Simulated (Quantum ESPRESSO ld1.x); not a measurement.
These are the eigenvalues of the occupied orbitals of an atom or ion with whole-number occupations (Ry). Calculated with ld1.x of Quantum ESPRESSO 7.5: non-relativistic Kohn-Sham, PBEsol, spin-unpolarised, spherical densities, point nucleus.

orbital  eigenvalue
1s         -7389.35
2s         -1288.10
2p         -1246.53
3s         -330.583
3p         -310.246
3d         -272.220
4s         -89.3003
4p         -79.9240
4d         -62.4412
4f         -38.2439
5s         -25.6224
5p         -21.9691
5d         -15.5562
6s         -9.37286
6p         -8.13022

Which element is it, and in what charge state? The configuration may be excited.

Answer. Z = 92, uranium, charge +8: U8+ in [Hg] 6p4. The list shows which subshells hold electrons but not how many an open one holds; the 1s level, -3694.7 hartree, gives Z - s = 86.0 by -(Z - s)^2/2, which with screening narrows Z to a few neighbours, and the depths of the outer levels then fix element, charge and occupations together.

Time and hardware: the run behind this took 1.4 s (wall time) on one thread (processor not recorded).
